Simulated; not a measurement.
A geometry optimisation of CH3CuGeSi with r2SCAN-D4/def2-SVP

The starting geometry of this gas-phase singlet was optimised with GFN2-xTB.

```yaml
atoms:
  - { symbol: C, position_ang: [0.2918, -0.8636, -0.2031] }
  - { symbol: Cu, position_ang: [-1.0048, 0.0478, 0.9948] }
  - { symbol: Ge, position_ang: [1.1837, -1.5700, 1.4024] }
  - { symbol: Si, position_ang: [1.8530, 0.1332, -0.1195] }
  - { symbol: H, position_ang: [-0.2181, -1.2615, -1.0808] }
  - { symbol: H, position_ang: [-1.9485, 0.6094, 1.9733] }
  - { symbol: H, position_ang: [2.1071, 0.9987, -1.2838] }
```

Predict what becomes of its bonds when it is optimised with r2SCAN-D4/def2-SVP.

A new bond forms, giving a structure given below by its coordinates. Distances that change by over a tenth: Cu2–Ge3 (2.75 → 2.41 Å). Contacts that close: Cu2–Si4 (3.07 → 2.56 Å).

The energy falls by 0.47 eV over 10 steps:

```
step  E − E(last) (eV)
   1             0.472
   2             0.189
   3             0.074
   4             0.027
   5             0.008
   6             0.002
   7             0.001
   8             0.000
   9             0.000
  10             0.000
```

Final geometry (Å):

```xyz
7

C     0.3233   -1.0011   -0.4089
Cu   -0.7899    0.1078    0.9086
Ge    0.9468   -1.4568    1.5032
Si    1.5585    0.2040   -0.0947
H    -0.2579   -1.5344   -1.1713
H    -1.6615    0.6181    2.0445
H     2.1447    1.1564   -1.0981
```

No frequencies were run, so the end isn't proven a minimum. Run with an electronic-structure code, 20 s on 2 threads of Intel(R) Xeon(R) 6975P-C (Granite Rapids), with other jobs on the host.
